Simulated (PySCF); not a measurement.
## What settings do to a single point of Bi2O2F2

The sound run of Bi2O2F2 (singlet) uses PySCF 2.14.0, RKS TPSS, Bi def2-SVP with ECP60, O def2-SVP, F def2-SVP; non-relativistic Hamiltonian with scalar-relativistic core potentials where named; density fitting; no spin-orbit coupling, grid (50, 194), threshold 1e-8 Eh and 55 cycles, at the relaxed geometry:

```xyz
6

Bi    0.0000   -0.5386    1.6038
Bi    0.0000   -0.5386   -1.6038
O     1.3923   -0.5809    0.0000
O    -1.3923   -0.5809    0.0000
F     0.0000    1.4819    1.9631
F     0.0000    1.4819   -1.9631
```

There Bi1 has a Mulliken charge of 1.09 e and the dipole about the centre of mass is 5.77 D. Each run below changes one thing and starts from free metal ions and neutral atoms unless it says otherwise; with 55 cycles, smearing, a level shift and second-order steps follow where DIIS fails, and their cycles count. Energy shifts count from the sound run.

```
                                               change    outcome  cycles  energy shift (eV)  largest force component (eV/Å)  charge on Bi1 (e)  dipole about the centre of mass (D)
               O3 put 0.8 Å from Bi1, limit 64 cycles  converged      15             241.33                          873.91               1.56                                 8.87
                                       grid (40, 110)  converged      11              -0.10                            0.10               1.09                                 5.77
                               all coordinates × 1.12  converged      22               2.46                            3.91               1.01                                 7.42
start from the bare core Hamiltonian, limit 70 cycles  converged      14             0.0000                            0.00               1.09                                 5.78
```

**Question.** How does the run with this change end: threshold 1e-05?

**Answer.** outcome converged, cycles 9, energy shift (eV) 0.0000, largest force component (eV/Å) 0.00, charge on Bi1 (e) 1.09, dipole about the centre of mass (D) 5.78.

Unsound on purpose, so not properties of the compound: O3 put 0.8 Å from Bi1, limit 64 cycles.

Forces carry noise of the integration grid, about 0.01 to 0.03 eV/Å.

No frequency check is given that shows the relaxed geometry to be a minimum.

Time and hardware: 7 timed runs behind this (inputs of 6 atoms) took 4.1 to 88 s of wall time each (median 6.1 s), on 2 threads of AMD EPYC 9R45 (Zen 5). The hosts were shared with other jobs, which can slow a run.
